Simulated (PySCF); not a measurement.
C6H18Ge6 (Ge6Me6 prismane). Theory: PBE0-D3(BJ)/def2-SVP geometry optimisation, gas phase (PySCF 2.14.0).

```
atom  x, y, z in Å
Ge1    0.8378   -0.4300    1.6388
C2     1.7137   -0.8726    3.3506
Ge3    1.2692   -1.2279   -0.6803
C4     2.5760   -2.5202   -1.3971
Ge5    1.4641    1.1939   -0.1399
C6     2.9743    2.4548   -0.2919
Ge7   -0.9231    1.5077   -0.6888
C8    -1.8704    3.0809   -1.4107
Ge9   -1.5503   -0.1150    1.0928
C10   -3.1462   -0.2633    2.2436
Ge11  -1.1194   -0.9151   -1.2233
C12   -2.2757   -1.8808   -2.4970
H13    2.8026   -0.9127    3.2026
H14    1.3646   -1.8506    3.7119
H15    1.4829   -0.1041    4.1024
H16    2.6614   -2.4021   -2.4868
H17    2.2560   -3.5462   -1.1657
H18    3.5586   -2.3382   -0.9383
H19    3.8972    1.9640    0.0491
H20    2.7881    3.3410    0.3317
H21    3.0999    2.7665   -1.3387
H22   -1.7829    3.9273   -0.7143
H23   -1.4436    3.3645   -2.3835
H24   -2.9340    2.8361   -1.5448
H25   -4.0495   -0.0888    1.6414
H26   -3.1981   -1.2697    2.6835
H27   -3.1024    0.4837    3.0492
H28   -1.8888   -1.7684   -3.5200
H29   -3.2936   -1.4672   -2.4521
H30   -2.3121   -2.9487   -2.2375
```

(1) Which two atoms are farthest apart?

(2) Give the dihedral angles Ge7–Ge5–C6–H21, Ge1–Ge3–Ge11–C12, Ge7–Ge9–Ge11–Ge3.

(3) How far apart are these pairs, which share no bond: Ge7···H21, C8···H17, C12···H26, H16···H30, H18···H26, H24···H30, H27···H29?

(4) What are the angles Ge5–Ge1–Ge9, Ge5–Ge3–Ge11, Ge1–Ge5–Ge3, Ge9–C10–H26, Ge3–Ge11–Ge9?

(5) What is the repulsion energy of the bare nuclei, Σ ZA·ZB/RAB?

(6) Where is the centre of mass (commonest isotopes), and what is the radius of gyration?

Answers

(1) H17···H22, H15···H28 and H14···H23, 8.507 Å down to 8.499 Å.

(2) Ge7–Ge5–C6–H21 -60° (synclinal); Ge1–Ge3–Ge11–C12 -150°; Ge7–Ge9–Ge11–Ge3 90°. Dihedral signs follow IUPAC: positive where, seen along the central bond, the front bond turns clockwise onto the rear one.

(3) Ge7···H21 4.265 Å (3 bonds apart); C8···H17 7.811 Å (5 bonds apart); C12···H26 5.297 Å (4 bonds apart); H16···H30 5.010 Å (5 bonds apart); H18···H26 7.740 Å (6 bonds apart); H24···H30 5.859 Å (5 bonds apart); H27···H29 5.840 Å (5 bonds apart).

(4) From the scalar product of the two bond vectors; for Ge5–Ge1–Ge9 it is -0.0130 Å² over 2.4886 × 2.4699 Å², cos θ = -0.0021. Ge5–Ge1–Ge9 90.1°; Ge5–Ge3–Ge11 90.0°; Ge1–Ge5–Ge3 60.0°; Ge9–C10–H26 109.9°; Ge3–Ge11–Ge9 90.2°.

(5) 4470.46 Eh over 435 pairs, with full nuclear charges and distances in bohr; the largest single term is 219.43 Eh (Ge3 with Ge11, or a pair equal to it).

(6) Mass 533.668 u; centre at (-0.004, 0.002, 0.000) Å; Rg = √(Σ m r²/M) = 2.377 Å. As Ia + Ib + Ic = 2 Σ m r², the three principal moments sum to 6029.9 u·Å².

PBE0-D3(BJ)/def2-SVP frequencies: not computed here. One conformer, not necessarily the lowest.

On 2 threads of an AMD EPYC 9R45, on a shared host, this took 9.1 min wall, 20 min CPU and 4.3 GiB of memory at its peak. This is the geometry optimisation.
